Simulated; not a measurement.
cis-Ni(acnac)2 (C₁₀H₁₆N₂NiO₂). Total charge 0; singlet. Geometry PBE-D4/def2-SVP.

```xyz
31

Ni    0.021   -0.023   -0.040
O    -0.324   -0.232   -1.866
C    -1.322    0.219   -2.538
C    -1.299   -0.132   -4.008
C    -2.375    0.980   -2.002
C    -2.436    1.330   -0.633
C    -3.600    2.152   -0.123
N    -1.502    0.963    0.240
H    -2.172    0.272   -4.553
H    -0.368    0.259   -4.468
H    -1.271   -1.234   -4.126
H    -3.181    1.317   -2.667
H    -4.308    2.405   -0.933
H    -3.243    3.100    0.331
H    -4.158    1.599    0.662
H    -1.695    1.298    1.192
O     1.545   -1.032   -0.433
C     2.472   -1.410    0.373
C     3.577   -2.215   -0.273
C     2.509   -1.122    1.748
C     1.500   -0.367    2.391
C     1.605   -0.093    3.876
N     0.448    0.120    1.739
H     4.344   -2.539    0.453
H     3.143   -3.105   -0.772
H     4.060   -1.611   -1.068
H     3.349   -1.494    2.348
H     2.499   -0.568    4.317
H     0.710   -0.476    4.411
H     1.664    0.999    4.070
H    -0.191    0.643    2.352
```

The 6-31G sets use Cartesian d functions. Single mean-field runs in def2-TZVP are fitted with def2-universal-jkfit. The restricted singlet is unstable towards broken spin symmetry in Hartree–Fock (as tested in another run); at HF/6-31G this wasn't settled. The restricted singlet is unstable towards broken spin symmetry at other levels; at PBE-D4/def2-SVP, PBE0-D4/def2-SVP, PBE0-D4/def2-TZVP, ωB97X-V/def2-TZVP this wasn't settled.

Q: Estimate the orbital energies around the gap (eV) with HF/6-31G, PBE-D4/def2-SVP, PBE0-D4/def2-SVP, PBE0-D4/def2-TZVP, ωB97X-V/def2-TZVP.

A: 
```tsv
orbital	HF/6-31G	PBE-D4/def2-SVP	PBE0-D4/def2-SVP	PBE0-D4/def2-TZVP	ωB97X-V/def2-TZVP
HOMO−13	-14.27	-8.45	-10.06	-10.15	-12.69
HOMO−12	-14.26	-8.42	-9.94	-10.05	-12.64
HOMO−11	-13.97	-8.36	-9.93	-10.03	-12.62
HOMO−10	-13.73	-8.05	-9.50	-9.61	-12.22
HOMO−9	-13.48	-7.91	-9.42	-9.49	-11.92
HOMO−8	-12.79	-7.44	-8.85	-8.92	-11.39
HOMO−7	-12.77	-6.36	-8.14	-8.31	-10.85
HOMO−6	-12.02	-6.21	-7.80	-7.96	-10.40
HOMO−5	-11.86	-5.39	-7.21	-7.44	-9.96
HOMO−4	-11.51	-5.21	-7.14	-7.31	-9.75
HOMO−3	-11.29	-5.00	-6.57	-6.80	-9.25
HOMO−2	-11.02	-4.45	-6.16	-6.43	-9.02
HOMO−1	-8.38	-4.08	-6.15	-6.30	-8.50
HOMO	-7.77	-3.63	-5.28	-5.45	-7.63
LUMO	3.08	-2.01	-0.62	-0.82	1.28
LUMO+1	3.37	-1.45	-0.57	-0.72	1.41
LUMO+2	4.06	-1.41	-0.19	-0.44	1.91
LUMO+3	4.18	0.15	1.01	0.54	2.30
LUMO+4	5.18	1.15	2.03	1.40	3.23
LUMO+5	5.36	1.18	2.19	1.62	3.34
```

Timing: 5 timed runs behind this (inputs of 31 atoms) took 15 to 26 s of wall time each (median 18 s), on one NVIDIA H100 GPU, with 2 threads of AMD EPYC 7R13. Of these: PBE0-D4/def2-TZVP single point, 17 s; PBE0-D4/def2-SVP single point, 18 s; PBE-D4/def2-SVP single point, 20 s; wB97X-V/def2-TZVP single point, 26 s. Launch command: `dft run in.yaml --threads 2 --pin off --events-out ev --progress --plain --max-ram 32768MiB --backend cuda --devices 0, --max-vram 18GiB`. The times give a sense of scale, and aren't a controlled comparison. The hosts and some GPUs were shared, so the times are rough. The program was a development build.
